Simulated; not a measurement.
Reactions of `C[CH2][Al]([SiH3])[Cl]`.

Program: an electronic-structure code. Geometries: PBE0-D4/def2-TZVP. ΔE: electronic, gas phase. CBS: MP2 limit from def2 TZ/QZ plus the TZ coupled-cluster correction, frozen cores. This one scheme is used for every species. Double bonds are as drawn, so ΔE can hold a change between cis and trans. Functionals use def2-TZVPP. Elements past krypton have def2 core potentials. For Br, Sn outer-core shells are correlated without core-valence functions, which leaves a few kJ/mol of doubt a bond. Scalar relativity is left out up to krypton. Each species was taken in one conformer, which may not be the lowest.

```tsv
reaction	CCSD(T)/CBS(def2) (kJ/mol)
`C[CH2][Al]([SiH3])[Cl]` + `C[SiH2]O` → `CCO[SiH2]C` + `[SiH3][AlH][Cl]`	?
`C[CH2][Al]([SiH3])[Cl]` + `C=C(C)Cl` → `[SiH3][Al]([Cl])[Cl]` + `C=C(C)CC`	-197
`C[CH2][Al]([SiH3])[Cl]` + `SC[CH2][SnH3]` → `[SiH3][Al]([Cl])[SnH3]` + `CCCCS`	-42
`C[CH2][Al]([SiH3])[Cl]` + `O/C(Cl)=C/[SiH3]` → `O/C([SiH3])=C/[SiH3]` + `C[CH2][Al]([Cl])[Cl]`	-203
`C[CH2][Al]([SiH3])[Cl]` + `Br[SiH]1C=N1` → `[SiH3][SiH]1C=N1` + `C[CH2][Al]([Cl])[Br]`	?
`C[CH2][Al]([SiH3])[Cl]` + `F[SiH3]` → `C[CH2][Al]([F])[SiH3]` + `[SiH3]Cl`	17
`C[CH2][Al]([SiH3])[Cl]` + `N#C[SiH3]` → `[SiH3][AlH][Cl]` + `CC[SiH2]C#N`	-6
`C[CH2][Al]([SiH3])[Cl]` + `OCCO` → `COCCO` + `[CH3][Al]([SiH3])[Cl]`	22
```

Fill in the missing values. (Best estimate.)

Computed: `C[CH2][Al]([SiH3])[Cl]` + `C[SiH2]O` → `CCO[SiH2]C` + `[SiH3][AlH][Cl]`: +75.1 kJ/mol; `C[CH2][Al]([SiH3])[Cl]` + `Br[SiH]1C=N1` → `[SiH3][SiH]1C=N1` + `C[CH2][Al]([Cl])[Br]`: -76.6 kJ/mol.

Largest T1 diagnostic: 0.017, for `[SiH3][SiH]1C=N1`.

Wall times of runs on species here (5 to 15 atoms): PBE0-D4/def2-TZVPP single point (24 runs), 0.55 to 8 s each on 2 to 4 threads, plus one NVIDIA H100 GPU for one of the runs; PBE0-D4/def2-TZVP vibrational analysis (17 runs), 7.5 s to 5.9 min each on 2 to 4 threads. They ran on various AMD EPYC, Arm Neoverse and Intel Xeon processors (where recorded). Some hosts and some GPUs were shared, so the times are rough. The program was a development build.
